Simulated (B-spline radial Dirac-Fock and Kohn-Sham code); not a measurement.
## Magnetic form factor of the 6d shell of Sg⁵⁺

System: seaborgium as Sg⁵⁺ in the configuration [Rn] 5f14 6d1 (predicted ground configuration).

Calculated with an atomic code on a B-spline grid, using configuration-average Dirac-Fock orbitals. ⟨j_K⟩ is the integral of the 6d radial density with the spherical Bessel function j_K(4πsr), s = sin θ/λ.

```tsv
s (Å⁻¹)	⟨j0⟩	⟨j2⟩	⟨j4⟩
0	1.0000	0.0000	0.0000
0.05	0.9335	0.0262	0.0003
0.1	0.7569	0.0922	0.0037
0.15	0.5260	0.1675	0.0153
0.2	0.3021	0.2221	0.0375
0.25	0.1274	0.2402	0.0667
0.3	0.0169	0.2226	0.0957
0.35	-0.0362	0.1813	0.1173
0.4	-0.0486	0.1310	0.1273
0.45	-0.0385	0.0830	0.1254
0.5	-0.0196	0.0442	0.1141
0.6	0.0143	-0.0001	0.0770
0.7	0.0279	-0.0104	0.0401
0.8	0.0254	-0.0047	0.0145
0.9	0.0164	0.0045	0.0012
1	0.0072	0.0111	-0.0030
1.1	0.0006	0.0140	-0.0021
1.2	-0.0026	0.0136	0.0010
1.4	-0.0022	0.0080	0.0068
1.6	0.0015	0.0023	0.0086
```

Radial moments of the shell: ⟨r²⟩ = 3.720, ⟨r⁴⟩ = 20.64, ⟨r⁶⟩ = 161.2 in powers of bohr.
